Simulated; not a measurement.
Values are calculated unless marked as measured or tabulated.
Species: At VIII. Configuration: [Xe] 4f14 5d10.

Level of theory: scalar-relativistic Kohn-Sham, SCAN, spin-polarised, spherical densities, finite nucleus; meta-GGA in the generalised Kohn-Sham scheme; Fermi nuclear charge, rms radius 5.5391 fm (a radial shooting solver on a logarithmic mesh with Libxc functionals).

Energy parts (hartree):
| part | energy |
|---|---|
| total | -22852.2867 |
| kinetic | 26091.7230 |
| electron-nucleus | -56997.6163 |
| Hartree | 8463.6530 |
| exchange-correlation | -410.0464 |

Orbitals (lengths in bohr, moments of r in powers of bohr; <r^-3> diverges for s and p1/2):
| orbital | occ. | eigenvalue (hartree) | <r^-3> |
|---|---|---|---|
| 1s | 2 | -3529.978 | - |
| 2s | 2 | -643.7528 | - |
| 2p | 6 | -548.0046 | 34190 |
| 3s | 2 | -159.9967 | - |
| 3p | 6 | -132.6936 | 8050 |
| 3d | 10 | -106.0146 | 951.3 |
| 4s | 2 | -40.37383 | - |
| 4p | 6 | -31.39237 | 2019 |
| 4d | 10 | -21.33861 | 213.9 |
| 4f | 14 | -10.38326 | 45.04 |
| 5s | 2 | -10.10932 | - |
| 5p | 6 | -7.51537 | 409.1 |
| 5d | 10 | -4.55436 | 33.20 |

The highest occupied level is 5d at -123.93 eV. For comparison, the ionisation energy in NIST's Atomic Spectra Database is 130 eV (theoretical). In exact Kohn-Sham theory the highest level is minus the ionisation energy, but local and semilocal functionals leave it too shallow, through self-interaction and a potential that decays too fast; potentials with the right tail come closer.

Beside tabulated values, note that scalar-relativistic runs lack spin-orbit coupling.

The calculation behind this needed 0.28 s on one thread (processor not recorded).
